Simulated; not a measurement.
Molecule: C6H11 (charge -1, singlet). SMILES: C(C/[C-]=C\C)C
Geometry: optimised at B3LYP-D3(BJ)/def2-TZVP.

Parts of the frozen-core correlation energy in aug-cc-pVDZ (hartree). Frozen orbitals: 6; correlated occupied orbitals by spin: 18 and 18; virtual: 213 and 213.

```
term                            value
-------------------------  ----------
reference (HF)             -233.52911
MP2 opposite-spin                   …
MP2 same-spin                       …
CCSD correlation             -0.97090
(T)                          -0.03824
T1 diagnostic                   0.017
largest doubles amplitude           …
```

Question: Fill in the missing entries.

Answer: 
- MP2 opposite-spin, value: -0.68584
- MP2 same-spin, value: -0.21325
- largest doubles amplitude, value: 0.032
